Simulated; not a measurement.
Reactions of BClH4OSSi, SMILES `[SiH3]OB(S)Cl`.

Isolated molecules relaxed with PBE0-D4/def2-TZVP; ΔE leaves out vibrations. CCSD(T)/CBS is the MP2 limit (def2-TZVPP, def2-QZVPP) plus CCSD(T) − MP2 in def2-TZVPP, frozen cores. This one scheme is used for every species. Elements past krypton have def2 core potentials. For Br, Ge, I outer-core shells are correlated without core-valence functions, which leaves a few kJ/mol of doubt a bond. Scalar relativity is left out up to krypton. Each species was taken in one conformer, which may not be the lowest.

Task: Order these by ΔE at CCSD(T)/CBS, lowest first. (Best estimate.)
A. `[SiH3]OB(S)Cl` + `C=C([SiH3])[SiH3]` → `[SiH3]C=C([SiH3])[SiH3]` + `OB(S)Cl`
B. `[SiH3]OB(S)Cl` + `O=C([SiH3])S` → `O=C([SiH3])S[SiH3]` + `OB(S)Cl`
C. `[SiH3]OB(S)Cl` + `[OH][GeH]` → `[SiH3]OBCl` + `[OH][Ge][SH]`
D. `[SiH3]OB(S)Cl` + `CC(C)[O][Ge][Cl]` → `CC(C)OB(S)Cl` + `[SiH3][O][Ge][Cl]`
E. `[SiH3]OB(S)Cl` + `[SiH3]C1=CN1` → `[SiH3]C1=CN1[SiH3]` + `OB(S)Cl`
F. `[SiH3]OB(S)Cl` + `S=C[SiH2]Br` → `S=CB(S)Cl` + `[SiH3]O[SiH2]Br`
G. `[SiH3]OB(S)Cl` + `CI` → `SBCl` + `[SiH3]OCI`
H. `[SiH3]OB(S)Cl` + `CC(C)=N` → `CC(=N)C[SiH3]` + `OB(S)Cl`

Result: C (-14.5 kcal/mol), D (-5.3 kcal/mol), F (-1.5 kcal/mol), B (+5.2 kcal/mol), E (+14.0 kcal/mol), H (+21.0 kcal/mol), A (+23.0 kcal/mol), G (+49.2 kcal/mol).

Largest T1 diagnostic: 0.017, for `O=C([SiH3])S`.

Wall times of runs on species here: PBE0-D4/def2-TZVP vibrational analysis (14 runs), 14 s to 4.8 min each. They ran on 2 to 4 threads of various AMD EPYC, Arm Neoverse and Intel Xeon processors (where recorded), plus one NVIDIA H100 GPU for one of the runs. Some shared hosts and GPUs; development build.
